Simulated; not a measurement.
Reactions of `OB[SiH2][AlH2]`.

Computed with an electronic-structure code on PBE0-D4/def2-TZVP structures; ΔE is electronic, products minus reactants. CCSD(T)/CBS is the MP2 limit (def2-TZVPP, def2-QZVPP) plus CCSD(T) − MP2 in def2-TZVPP, frozen cores. This one scheme is used for every species. Elements past krypton have def2 core potentials. For Te outer-core shells are correlated without core-valence functions, which leaves a few kJ/mol of doubt a bond. One conformer a species, not always the lowest. Close contacts that the SMILES don't draw, and that count in the energies: S···B 2.14 Å in `BCSBO`; Cl···Al 2.53 Å in `[AlH2][SiH2][SiH2]Cl`.

Question: Order these by ΔE at CCSD(T)/CBS, lowest first. (Estimate.)
A. `OB[SiH2][AlH2]` + `CCCO` → `CC[CH](O)[AlH2]` + `OB[SiH3]`
B. `OB[SiH2][AlH2]` + `BCS` → `BCSBO` + `[AlH2][SiH3]`
C. `OB[SiH2][AlH2]` + `C=N` → `OB[SiH3]` + `N=[CH][AlH2]`
D. `OB[SiH2][AlH2]` + `C[O][AlH][F]` → `CO[SiH2][AlH2]` + `O[BH][AlH][F]`
E. `OB[SiH2][AlH2]` + `C[SiH2][TeH]` → `C[SiH2][SiH2][AlH2]` + `OB[TeH]`
F. `OB[SiH2][AlH2]` + `O[SiH2]N[SiH2]Cl` → `[AlH2][SiH2][SiH2]Cl` + `OBN[SiH2]O`

Answer: B (-121.2 kJ/mol), F (-81.5 kJ/mol), E (-10.9 kJ/mol), C (+23.9 kJ/mol), A (+42.5 kJ/mol), D (+87.8 kJ/mol).

Largest T1 diagnostic: 0.015, for `OB[SiH2][AlH2]`.

Wall-clock times of runs on species here (5 to 14 atoms): PBE0-D4/def2-TZVPP single point (18 runs), 0.8 to 6.5 s each; CCSD(T)/def2-TZVPP single point (18 runs), 2.5 s to 9.1 min each. They ran on 2 to 4 threads of various AMD EPYC, Arm Neoverse and Intel Xeon processors (where recorded). Some hosts were shared with other jobs. The program was a development build.
